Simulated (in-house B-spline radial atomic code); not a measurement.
RPA and G0W0 for the hassium ion Hs²⁺, [Rn] 5f14 6d5 7s1, highest spin, as one setting changes: the radius of a hard wall (bohr). Start: PBE0. A dash marks a level of low quasi-particle weight. Computed with an all-electron radial atomic-structure program (B-spline basis): all electrons, scalar-relativistic (spin-free one-electron X2C), finite nucleus, each spin shell either full or empty, empty states to l = 9 with an (l + 1/2)⁻⁴ tail; G0W0 by contour deformation at full frequency.

Without the two-electron picture change, the correlation of inner shells comes somewhat too large for so heavy an element.

RPA overbinds a lone outer s electron by self-correlation, and G0W0 tends to as well.

| radius of a hard wall (bohr) | mean-field level (eV) | G0W0 level (eV) | RPA correlation (Eh) |
| --- | --- | --- | --- |
| 2 | 98.71 | 7s up 92.84 | -10.319 |
| 2.5 | ? | ? | ? |
| 3 | -7.303 | 7s up -12.303 | -10.197 |
| 3.5 | ? | ? | ? |
| 4 | -22.507 | 7s up -26.934 | -10.171 |
| 5 | -25.305 | 7s up -29.395 | -10.162 |
| 6 | -25.784 | 6d up -30.17 | -10.158 |
| 8 | -25.868 | 6d up -30.18 | -10.154 |
| 12 | -25.869 | 6d up -30.18 | -10.151 |

**Question.** What belongs in the row for 2.5?

**Answer.** mean-field level (eV): 20.174; G0W0 level (eV): 7s up 14.792; RPA correlation (Eh): -10.234.

**Question.** What belongs in the row for 3.5?

**Answer.** mean-field level (eV): -18.015; G0W0 level (eV): 7s up -22.698; RPA correlation (Eh): -10.18.

Cost: 9 timed runs behind this took 14 to 22 s of wall time each (median 17 s), on one thread (processor not recorded).
